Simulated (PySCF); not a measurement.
Bonds: Cu1-C2 1.799 Å, Cu1-F8 1.750 Å, C2-N3 1.167 Å, N3-C4 1.405 Å. C4 carries H5, H6, H7.

Geometry: PBE0-D3(BJ)/def2-SVP; GIAO shifts from PySCF, gas phase, non-relativistic, averaged over equivalent atoms.

At PBE0/pcSseg-1 (pcSseg-2 on Cu) (156 basis functions, 45 s wall time on 1 thread of an AMD EPYC, shared host):
| atoms | δ (ppm) |
| --- | --- |
| C2 | 149.4 |
| C4 | 26.4 |
| N3 | 163.2 |
| H5/H6/H7 | 3.31 |
| F8 | -243.0 |

Shifts are taken against calculated references (same method and geometry level): ¹³C (184.41 ppm), ¹H (31.27 ppm) against TMS; ¹⁵N (265.67 ppm) vs NH3; ¹⁹F (177.25 ppm) against CFCl3.

Q: What do these become at PBE/pcSseg-1 (pcSseg-2 on Cu)?

A: 
```tsv
atoms	δ at PBE/pcSseg-1 (pcSseg-2 on Cu)	change
C2	137.5	-11.9
C4	26.2	-0.2
N3	154.0	-9.2
H5/H6/H7	3.28	-0.03
F8	-217.7	+25.3
```

Referencing at the same level of theory: ¹³C (180.03 ppm) and ¹H (31.20 ppm) against TMS; NH3 for ¹⁵N (265.06 ppm); ¹⁹F (144.73 ppm) against CFCl3.

The largest change is at F8 (fluorine bonded to Cu). Cost: 156 basis functions, 50 s wall time on 1 thread of an AMD EPYC, shared host.

Unscaled 19F shifts against computed CFCl3 carry errors that often reach 10 to 50 ppm. Experimental scales use liquid or dissolved standards, which lie at an offset from isolated NH3 (liquid NH3: subtract about 20 ppm). Unscaled 15N shifts of sp2 nitrogen come out 20 to 40 ppm too high even then.
